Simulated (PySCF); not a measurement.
**Fine-structure interval of Cf⁹³⁺ by level of theory**

Cf⁹³⁺ [He] 2s2 2p1 [2p1/2^1, M_J = 1/2] → Cf⁹³⁺ [He] 2s2 2p1 [2p3/2^1, M_J = 3/2], as a difference of total energies. All numbers are calculated (PySCF 2.14, the two-component X2C-1e Hamiltonian, in an uncontracted even-tempered set (16 s from 100 bohr⁻², ratio 2.4; 14 p from 130 bohr⁻², ratio 2.4; 5 d from 410 bohr⁻², ratio 2.6; 4 f from 620 bohr⁻², ratio 2.6)). Correlated levels: nothing frozen; the 26 highest virtual spinors dropped. "Screened" scales the spin-orbit matrix elements by Boettger's factors to mimic the two-electron term; Breit and QED terms are absent.

```csv
method,fine-structure interval (cm⁻¹)
GHF (screened spin-orbit),45410000
GMP2 (screened spin-orbit),45382000
GHF (bare spin-orbit),46618000
```
